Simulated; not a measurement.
A set of 12 reactions (ligand exchange), with CCSD(T)/CBS values in kJ/mol:

```
                                                             reaction      ΔE
                          `BC[SiH](N)Cl` + H₂S → `BS` + `C[SiH](N)Cl`   -82.4
                    `C[BH][GeH2][CH3]` + H–F → `C[BH][GeH2][F]` + CH₄   -71.6
`C=C[SiH2]O[SiH3]` + `CN[SiH2]F` → `CN([SiH3])[SiH2]F` + `C=C[SiH2]O`    55.0
             `[SH][Al]([SH])[SH]` + NH₃ → `[NH2][Al]([SH])[SH]` + H₂S    24.2
             `[BH2][GaH][OH]` + `OC(F)Cl` → `BOC(F)Cl` + `[OH][GaH2]`  -140.1
                          `CN[SiH](N)N` + NH₃ → `N[SiH](N)N` + CH₃NH₂     1.8
     `C#CC#[C][AlH2]` + `NC[SiH2]N` → `NC[SiH2][NH][AlH2]` + `C#CC#C`   -36.4
                      `CS[SiH](F)[SiH3]` + H₂S → `CS[SiH](F)S` + SiH₄   -70.0
                             `[SiH3][SnH3]` + HI → `[SnH3][I]` + SiH₄   -88.9
       `[F][Ti]([F])([Cl])[Br]` + H–F → `[F][Ti]([F])([F])[Cl]` + HBr    -9.2
                           `C[SiH](I)CF` + HCl → `C[SiH](Cl)I` + `CF`  -112.8
 `[NH2][W](=[O])(=[S])[Cl]` + NH₃ → `[NH2][W]([NH2])(=[O])=[S]` + HCl    61.7
```

Program: an electronic-structure code. Geometries: PBE0-D4/def2-TZVP. ΔE: electronic, gas phase. CCSD(T)/CBS is the MP2 limit (def2-TZVPP, def2-QZVPP) plus CCSD(T) − MP2 in def2-TZVPP, frozen cores. This one scheme is used for every species. DFT in def2-TZVPP. B3LYP here is the variant with VWN-RPA as its local correlation; programs differ in this. Elements past krypton have def2 core potentials. For Br, Ga, Ge, I, Sn, Ti, W outer-core shells are correlated without core-valence functions, which leaves a few kJ/mol of doubt a bond. Scalar relativity is left out up to krypton. Each species was taken in one conformer, which may not be the lowest.

Q: Give the mean, mean absolute and largest difference (level minus CCSD(T)/CBS, kJ/mol) for: r2SCAN-D4, PBE0-D4, B3LYP-D4, ωB97X-V, B2PLYP, PBE, r2SCAN, PBE0, HF/def2-TZVPP, SCS-MP2/def2-TZVPP, HF/def2-QZVPP, HF/CBS(def2), MP2/CBS(def2), CCSD/CBS(def2). (Estimate.)

A: The calculation gave: 
```csv
level,mean,mean absolute,largest
r2SCAN-D4,-1.7,4.4,-14.8
PBE0-D4,1.0,4.0,9.5
B3LYP-D4,-2.3,4.5,-16.3
ωB97X-V,-3.5,5.0,-23.9
B2PLYP,-2.8,5.1,-16.3
PBE,0.6,7.6,-16.1
r2SCAN,-2.0,4.8,-15.9
PBE0,0.1,4.9,-11.8
HF/def2-TZVPP,-8.2,12.3,-31.8
SCS-MP2/def2-TZVPP,-2.1,4.1,-9.1
HF/def2-QZVPP,-8.8,13.1,-34.0
HF/CBS(def2),-8.9,13.2,-34.3
MP2/CBS(def2),0.2,5.7,15.2
CCSD/CBS(def2),-1.2,2.2,-7.3
```

The largest T1 diagnostic in the set is 0.024, for `[F][Ti]([F])([F])[Cl]` (customary mark 0.02).

CCSD(T)/CBS is a level of theory with its own doubt, and the functionals carry their triple-zeta basis error, so these figures describe this set and don't rank the functionals.

Wall times of runs on species here (2 to 14 atoms): PBE0-D4/def2-TZVPP single point (41 runs), 0.15 to 8 s each on 2 to 4 threads; r2SCAN-D4/def2-TZVPP single point (41 runs), 0.45 to 10 s each on 2 to 4 threads; wB97X-V/def2-TZVPP single point (41 runs), 0.4 to 16 s each on 2 to 4 threads; MP2/def2-QZVPP single point (28 runs), 2.8 to 42 s each on 2 to 4 threads, plus one NVIDIA H100 GPU for one of the runs; PBE0-D4/def2-TZVP relaxation (41 runs), 0.6 s to 3.1 min each on 2 to 4 threads, plus one NVIDIA H100 GPU for 2 of the runs; PBE0-D4/def2-TZVP vibrational analysis (32 runs), 1.2 s to 4 min each on 2 to 4 threads, plus one NVIDIA H100 GPU for one of the runs. They ran on various AMD EPYC, Arm Neoverse and Intel Xeon processors (where recorded). Some hosts and some GPUs were shared, so the times are rough. The program was a development build.
